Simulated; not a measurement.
Consider the redistribution: `F[SiH](F)S[SiH2]Cl` + `C[O][Bi]([CH3])[F]` → `CO[SiH2]S[SiH](F)F` + `[CH3][Bi]([F])[Cl]`.

Computed with an electronic-structure code on PBE0-D4/def2-TZVP structures; ΔE is electronic, products minus reactants. CCSD(T)/CBS is the MP2 limit (def2-TZVPP, def2-QZVPP) plus CCSD(T) − MP2 in def2-TZVPP, frozen cores. DFT in def2-TZVPP. B3LYP here is the variant with VWN-RPA as its local correlation; programs differ in this. def2 core potentials past Kr. For Bi outer-core shells are correlated without core-valence functions, which leaves a few kJ/mol of doubt a bond. One conformer a species, not always the lowest.

```csv
level,ΔE (kJ/mol),difference from CCSD(T)/CBS
PBE-D4,-66.6,8.5
r2SCAN-D4,-74.7,0.4
PBE0-D4,-75.8,-0.7
B3LYP-D4,-79.4,-4.3
ωB97X-V,-77.0,-1.9
ωB97M-V,-78.9,-3.8
B2PLYP,-75.6,-0.5
PBE,-65.3,9.8
r2SCAN,-74.1,1.0
PBE0,-74.7,0.4
B3LYP,-77.6,-2.5
HF/def2-TZVPP,-97.6,-22.5
MP2/def2-TZVPP,-72.8,2.3
SCS-MP2/def2-TZVPP,-75.1,0.0
CCSD/def2-TZVPP,-78.9,-3.8
CCSD(T)/def2-TZVPP,-75.0,0.1
HF/def2-QZVPP,-97.6,-22.5
MP2/def2-QZVPP,-72.9,2.2
SCS-MP2/def2-QZVPP,-75.2,-0.1
HF/CBS(def2),-97.6,-22.5
MP2/CBS(def2),-73.0,2.1
CCSD/CBS(def2),-79.1,-4.0
CCSD(T)/CBS,-75.1,0
```

Largest T1 diagnostic among the species: 0.015.

From PBE to PBE0 (25 % exact exchange), in def2-TZVPP and without D4, ΔE moves by −9.3 kJ/mol. In def2-TZVPP, CCSD(T) changes the Hartree–Fock value by +22.7 kJ/mol (the triples alone add +4.0 kJ/mol) and MP2 changes it by +24.8 kJ/mol.

CCSD(T)/CBS has its own doubt, a few kJ/mol and more with outer-core shells, so smaller differences from it don't rank the levels.

Wall-clock times of runs on species here (7 to 13 atoms): PBE-D4/def2-TZVPP single point (4 runs), 1.6 to 3.6 s each on 2 to 4 threads, plus one NVIDIA H100 GPU for one of the runs; PBE0-D4/def2-TZVP vibrational analysis (3 runs), 85 s to 2.8 min each on 2 to 4 threads. They ran on AMD EPYC 7R13 or Intel Xeon 6975P-C (where recorded). Some hosts and some GPUs were shared with other jobs. The program was a development build.
